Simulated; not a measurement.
Tb2+, configuration [Xe] 4f9 (the NIST ground configuration). Method: Dirac Kohn-Sham, PBE, spin-unpolarised, spherical densities, point nucleus; open shells are shared between the two j in proportion to 2j + 1; computed with a radial shooting solver on a logarithmic mesh with Libxc functionals.

Radial electron density D(r) = 4 pi r^2 rho(r):

r (bohr),D(r) (e/bohr)
0.0008955,3.735
0.001214,6.118
0.001645,9.876
0.002229,15.63
0.003021,24.07
0.004062,35.39
0.005505,50.11
0.007461,66.49
0.01011,81.02
0.0137,88.78
0.01857,86.85
0.02517,79.91
0.03411,81.09
0.04623,98.21
0.06266,114.7
0.08492,105.4
0.1142,87.58
0.1547,96.08
0.2097,97.65
0.2842,59.63
0.3852,44.50
0.522,52.20
0.7075,35.11
0.9588,17.29
1.299,11.03
1.761,5.755
2.368,1.712
3.209,0.2506
4.349,0.01808
5.894,0.0006836

D(r) has 4 maxima, at r = 0.0150, 0.0663, 0.185, 0.506 bohr, and minima at 0.0288, 0.121, 0.361 bohr, inside which lie 2.01, 11.13, 29.37 electrons.

Time and hardware: the run behind this needed 0.18 s on one thread (processor not recorded).
